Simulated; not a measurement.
Results of a calculation; reference values are marked as such.
Sb XLVI, 6 electrons, occupied as [He] 2s2 2p2. Code: a radial shooting solver on a logarithmic mesh with Libxc functionals. Model: scalar-relativistic Kohn-Sham, exchange-only PBE, spin-polarised, spherical densities, point nucleus; open shells are filled with parallel spins first (spin-orbit coupling, left out, can overturn this in heavy ions).

Local quantities along the radius. ELF = 1/(1 + alpha^2) is the electron localisation function; alpha = (tau - tau_W)/tau_unif compares the Pauli kinetic energy density with that of the uniform gas (summed over spins). tau is taken from the large components.

| r (bohr) | ELF | alpha |
|---|---|---|
| 0.00144 | 1.000 | 0.007294 |
| 0.001585 | 1.000 | 0.007354 |
| 0.001745 | 1.000 | 0.007439 |
| 0.001905 | 1.000 | 0.007542 |
| 0.002097 | 1.000 | 0.007683 |
| 0.002309 | 1.000 | 0.007858 |
| 0.002541 | 1.000 | 0.008073 |
| 0.002797 | 1.000 | 0.008331 |
| 0.003079 | 1.000 | 0.008641 |
| 0.003389 | 1.000 | 0.009010 |
| 0.003731 | 1.000 | 0.009449 |
| 0.004107 | 1.000 | 0.009972 |
| 0.004521 | 1.000 | 0.01059 |
| 0.004976 | 1.000 | 0.01134 |
| 0.005477 | 1.000 | 0.01223 |
| 0.005981 | 1.000 | 0.01321 |
| 0.006584 | 1.000 | 0.01449 |
| 0.007247 | 1.000 | 0.01606 |
| 0.007978 | 1.000 | 0.01800 |
| 0.008781 | 1.000 | 0.02042 |
| 0.009666 | 0.999 | 0.02348 |
| 0.01064 | 0.999 | 0.02739 |
| 0.01171 | 0.999 | 0.03245 |
| 0.01289 | 0.998 | 0.03912 |
| 0.01419 | 0.998 | 0.04804 |
| 0.01562 | 0.996 | 0.06021 |
| 0.0172 | 0.994 | 0.07710 |
| 0.01893 | 0.990 | 0.1010 |
| 0.02067 | 0.983 | 0.1321 |
| 0.02275 | 0.968 | 0.1812 |
| 0.02504 | 0.939 | 0.2541 |
| 0.02757 | 0.883 | 0.3632 |
| 0.03035 | 0.784 | 0.5256 |
| 0.0334 | 0.634 | 0.7606 |
| 0.03677 | 0.462 | 1.079 |
| 0.04047 | 0.319 | 1.460 |
| 0.04455 | 0.232 | 1.821 |
| 0.04904 | 0.195 | 2.029 |
| 0.05398 | 0.203 | 1.980 |
| 0.05942 | 0.258 | 1.694 |
| 0.06541 | 0.369 | 1.307 |
| 0.07142 | 0.509 | 0.9825 |
| 0.07862 | 0.661 | 0.7168 |
| 0.08654 | 0.773 | 0.5417 |
| 0.09526 | 0.842 | 0.4337 |
| 0.1049 | 0.879 | 0.3710 |
| 0.1154 | 0.897 | 0.3388 |
| 0.1271 | 0.902 | 0.3294 |
| 0.1399 | 0.897 | 0.3397 |
| 0.154 | 0.879 | 0.3709 |
| 0.1695 | 0.845 | 0.4291 |
| 0.1865 | 0.783 | 0.5267 |
| 0.2053 | 0.679 | 0.6883 |
| 0.2242 | 0.535 | 0.9329 |
| 0.2468 | 0.340 | 1.393 |
| 0.2717 | 0.165 | 2.249 |
| 0.2991 | 0.060 | 3.955 |
| 0.3292 | 0.017 | 7.632 |
| 0.3624 | 0.004 | 16.30 |
| 0.3989 | 0.001 | 38.89 |

On this mesh the ELF has minima near r = 0.049 bohr, which separate the shells, and maxima near 0.13 (0.90).

Cost: the run behind this took 0.07 s (wall time) on one thread (processor not recorded).
